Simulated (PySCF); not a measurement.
# Two-component Hartree-Fock for Es⁷⁴⁺ (einsteinium, charge +74)

Start: [Ar] 3d7; 3d3/2 filled at m_j = -3/2, -1/2, +1/2, +3/2; 3d5/2 filled at m_j = +1/2, +3/2, +5/2. Calculated with PySCF 2.14 in an uncontracted even-tempered set (15 s from 28 bohr⁻², ratio 2.8; 13 p from 37 bohr⁻², ratio 2.8; 8 d from 37 bohr⁻², ratio 2.8; 3 f from 120 bohr⁻², ratio 3): generalised Hartree-Fock with the X2C-1e Hamiltonian and a Gaussian nucleus; one run each with spin-orbit coupling (SO) switched off, then screened by Boettger's factors.

| spinor shell | electrons | ε, spin-free (eV) | ε, screened SO (eV) | weight of nominal j (screened SO) | rms radius, screened SO (bohr) |
| --- | --- | --- | --- | --- | --- |
| 1s1/2 | 2 | -145024.9 | -144894.3 | 1.000 | 0.0136 |
| 2s1/2 | 2 | -32527.0 | -32482.5 | 1.000 | 0.0550 |
| 2p1/2 | 2 | -27419.9 | -31612.1 | 1.000 | 0.0457 |
| 2p3/2 | 4 | -27419.9 | -26009.2 | 1.000 | 0.0560 |
| 3s1/2 | 2 | -12132.9 | -12119.4 | 1.000 | 0.138 |
| 3p1/2 | 2 | -10683.7 | -11758.4 | 1.000 | 0.130 |
| 3p3/2 | 4 | -10683.7 | -10308.3 | 1.000 | 0.149 |
| 3d3/2 | 4 | -9658.6 | -9818.7 | 0.999 | 0.127 |
| 3d5/2 | 3 | -9658.6 | -9540.0 | 0.999 | 0.131 |

| quantity | spin-free | screened SO |
| --- | --- | --- |
| E (hartree) | -27944.24937 | -28092.37116 |
| M_J | 9/2 | 9/2 |
| ⟨J²⟩ | 24.750 | 24.750 |
| ⟨L²⟩ | 12.000 | 16.842 |
| ⟨S²⟩ | 3.750 | 2.539 |

Each row is a mean over spinors that exchange with the open shell spreads, by up to 56.568 eV (3p3/2).

Breit and QED terms are absent; they matter most for the inner s and p1/2 levels.

Densities and radii are taken from the X2C orbitals without a picture-change correction, which distorts them close to the nucleus.

Without spin-orbit coupling the j labels of p, d and f shells carry no meaning; the spin-free column gives the mean over the occupied spinors of each nl shell.

Of two timed runs behind this, the shorter needed 8 s of wall time and the longer 17 s, on one thread of Arm Neoverse N1. The hosts were shared with other jobs. Work shared with other runs, such as the integrals, isn't counted.
